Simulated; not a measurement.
Harmonic frequencies (cm⁻¹) at PBE0-D4/def2-TZVP from the program: 40, 103, 124, 127, 365, 379, 386, 548, 566, 725, 1974, 2701.

Each molecule was computed in one conformer, which needn't be the lowest.

Problem. Which molecule is it?
A. `[CH3][Sn]([F])([F])[F]`
B. `[SiH3][SnH2][Cl]`
C. `[F][Sn]([SiH3])([Cl])[Cl]`
D. `[SH][SnH]([Cl])[Cl]`

Solution. D.

Wall times of runs on species here: PBE0-D4/def2-TZVP vibrational analysis (4 runs), 50 s to 2.5 min each. They ran on 2 to 4 threads of AMD EPYC 7R13 (where recorded), plus one NVIDIA H100 GPU for one of the runs. Some shared hosts and GPUs; development build.
